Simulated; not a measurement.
`B/C=C(/B)CF` + `N[AsH2]` → `B[AsH]N` + `B/C=C/CF`  (ligand exchange at a B–C bond)

Computed with an electronic-structure code on PBE0-D4/def2-TZVP structures; ΔE is electronic, products minus reactants. CCSD(T)/CBS adds triple-zeta CCSD(T) − MP2 to the extrapolated MP2 energy (def2 sets, frozen cores). Double bonds are as drawn, so ΔE can hold a change between cis and trans. DFT in def2-TZVPP. For As outer-core shells are correlated without core-valence functions, which leaves a few kJ/mol of doubt a bond. Scalar relativity is left out up to krypton. Each species was taken in one conformer, which may not be the lowest. Close contacts that the SMILES don't draw, and that count in the energies: F···B 1.81 Å in `B/C=C(/B)CF`.

```json
{"species": "`B/C=C(/B)CF`", "r2SCAN energy (Eh)": "-267.96002"}
{"species": "`N[AsH2]`", "r2SCAN energy (Eh)": "-2293.00290"}
{"species": "`B[AsH]N`", "r2SCAN energy (Eh)": "-2318.42310"}
{"species": "`B/C=C/CF`", "r2SCAN energy (Eh)": "-242.53413"}
```

Q: Work out ΔE.

A: ΔE = (-2318.42310) + (-242.53413) − (-267.96002) − (-2293.00290) = 0.00569 Eh = +14.9 kJ/mol. CCSD(T)/CBS gives +8.3 kJ/mol.

Largest T1 diagnostic among the species: 0.014.

In def2-TZVPP, CCSD(T) changes the Hartree–Fock value by +14.7 kJ/mol (the triples alone add +2.9 kJ/mol) and MP2 changes it by +16.0 kJ/mol. The D4 term adds +4.7 kJ/mol with B3LYP and +2.5 kJ/mol with PBE0; it sums over pairs of atoms, weighted by their polarisabilities, and B3LYP, whose exchange is more repulsive, gets the larger term.

B3LYP here is the variant with VWN-RPA as its local correlation; programs differ in this.

Wall-clock times of runs on species here (6 to 13 atoms): PBE0-D4/def2-TZVPP single point (4 runs), 1.3 to 3.7 s each on 2 to 4 threads; PBE0-D4/def2-TZVP relaxation (4 runs), 14 to 36 s each on 2 to 4 threads; PBE0-D4/def2-TZVP vibrational analysis (2 runs), 45 to 77 s each on 2 threads; CCSD(T)/def2-TZVPP single point (4 runs), 14 s to 5.2 min each on 2 to 4 threads. They ran on various Arm Neoverse and Intel Xeon processors. The hosts were shared, so the times are rough. The program was a development build.
